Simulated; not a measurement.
A geometry optimisation was started from the structure below. Ga(Me)2 (intended: SMILES [CH3][Ga][CH3]), every atom displaced at random, sigma 0.10 A.

```xyz
9

Ga     0.6830     0.0355     0.9013
C      1.4642     0.2173    -1.2463
H      2.0538    -0.5842    -1.4135
H      1.9300     1.1823    -1.3988
H      0.5463     0.0569    -1.7303
C     -1.3489    -0.2573     1.2616
H     -1.8890    -1.1035     0.6541
H     -1.9107     0.6474     0.7839
H     -1.5286    -0.1944     2.1880
```
Charge 0, spin multiplicity 2.

Problem. Does this structure survive relaxation with B3LYP (VWN5)/def2-TZVP, unrestricted, and what comes out?

Solution. After 48 energy evaluations the energy has fallen by 1.22 eV and the intended bonds are there. The end point (C1, close to C2v): minimum.

Final geometry:
Distances (Å): Ga1–C2 2.023, Ga1–C6 2.023, C2–H3 1.088, C2–H4 1.094, C2–H5 1.094, C6–H7 1.094, C6–H8 1.094, C6–H9 1.088; angles (°): C2–Ga1–C6 117.9, Ga1–C2–H3 112.9, Ga1–C2–H4 108.5, Ga1–C2–H5 108.7, H3–C2–H4 109.2, H3–C2–H5 109.3, H4–C2–H5 108.2, Ga1–C6–H7 108.5, Ga1–C6–H8 108.8, Ga1–C6–H9 112.9, H7–C6–H8 108.2, H7–C6–H9 109.1, H8–C6–H9 109.3.

At the end point <S²> = 0.75. Bonds are judged by distance (1.2 times the sum of covalent radii, 1.32 for bridging hydrogen, 1.5 where pieces are held stiffly; atoms across a flat four-ring of two O, N, S or halogen bridges, and doubly bridged s-block atoms, are not joined).
